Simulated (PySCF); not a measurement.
Al(H)3(SH2) (AlH5S), SMILES S.[AlH3] (of its parts, which are bonded in the computed structure), neutral, multiplicity 1. The structure is a stationary point at PBE0-D3(BJ)/def2-TZVP.

Computed with PBE0-D3(BJ)/def2-TZVP run with PySCF.

Harmonic wavenumbers (cm⁻¹): 130, 235, 286, 321, 528, 590, 721, 762, 769, 1200, 1876, 1883, 1887, 2708, 2721. Rotational constants (GHz): 45.69, 4.579, 4.563; symmetry number 1.

Task: Work out the zero-point energy and the ideal-gas rigid-rotor harmonic-oscillator thermochemistry at 298.15 K and 1 atm.

Result: ZPE = ½ Σ hcν = ½ × 16616 cm⁻¹ = 23.75 kcal/mol. H − E(el) = 27.81 kcal/mol. Entropy in cal/(mol K): translation 38.39, rotation 23.34, vibration 9.45, total 71.18. G − E(el) = 6.59 kcal/mol. Cp = 19.71 cal/(mol K). Modes under 150 cm⁻¹ make the vibrational entropy uncertain.
